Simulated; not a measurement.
All-electron atom: Cf in [Hg] 5f10 6p5 7s2 6f1 (not the ground configuration). Method: scalar-relativistic Kohn-Sham, RPBE, spin-unpolarised, spherical densities, finite nucleus; Fermi nuclear charge, rms radius 5.84 fm (estimated from 0.836 A^(1/3) + 0.57 fm); computed with a radial shooting solver on a logarithmic mesh with Libxc functionals.

Radial electron density D(r) = 4 pi r^2 rho(r):

| r (bohr) | D(r) (e/bohr) |
|---|---|
| 0.001903 | 63.86 |
| 0.002198 | 73.65 |
| 0.002538 | 84.14 |
| 0.002955 | 95.73 |
| 0.003413 | 106.8 |
| 0.003941 | 117.6 |
| 0.004552 | 127.3 |
| 0.005257 | 135.5 |
| 0.00612 | 141.6 |
| 0.007068 | 144.5 |
| 0.008162 | 144.2 |
| 0.009427 | 141.1 |
| 0.01097 | 135.6 |
| 0.01267 | 130.1 |
| 0.01464 | 126.3 |
| 0.0169 | 126.7 |
| 0.01952 | 133.1 |
| 0.02273 | 146.7 |
| 0.02625 | 164.2 |
| 0.03031 | 181.8 |
| 0.03501 | 193.9 |
| 0.04043 | 195.8 |
| 0.04707 | 186.0 |
| 0.05436 | 170.3 |
| 0.06277 | 157.8 |
| 0.0725 | 156.9 |
| 0.0844 | 170.0 |
| 0.09747 | 186.1 |
| 0.1126 | 190.9 |
| 0.13 | 175.9 |
| 0.1501 | 148.1 |
| 0.1748 | 124.9 |
| 0.2019 | 123.1 |
| 0.2331 | 135.4 |
| 0.2692 | 141.7 |
| 0.3109 | 127.3 |
| 0.362 | 95.02 |
| 0.418 | 66.35 |
| 0.4828 | 51.72 |
| 0.5575 | 48.65 |
| 0.6491 | 47.14 |
| 0.7496 | 41.44 |
| 0.8657 | 32.90 |
| 0.9998 | 24.91 |
| 1.155 | 18.88 |
| 1.344 | 14.02 |
| 1.552 | 10.06 |
| 1.793 | 6.659 |
| 2.07 | 4.100 |
| 2.391 | 2.479 |
| 2.784 | 1.552 |
| 3.215 | 1.071 |
| 3.713 | 0.7295 |
| 4.288 | 0.4457 |
| 4.992 | 0.2253 |
| 5.765 | 0.1028 |
| 6.658 | 0.04525 |
| 7.689 | 0.02694 |
| 8.88 | 0.02900 |
| 10.34 | 0.04243 |
| 11.94 | 0.05972 |
| 13.79 | 0.07594 |
| 15.92 | 0.08295 |
| 18.39 | 0.06900 |
| 21.41 | 0.03854 |
| 24.72 | 0.01824 |
| 28.55 | 0.006530 |
| 32.98 | 0.001579 |
| 38.39 | 0.0002330 |

D(r) has 5 maxima, at r = 0.00753, 0.0385, 0.109, 0.265, 15.8 bohr, and minima at 0.0156, 0.0680, 0.189, 8.07 bohr, inside which lie 1.82, 10.73, 30.16, 97.04 electrons.

The run behind this took 0.47 s on one thread (processor not recorded).
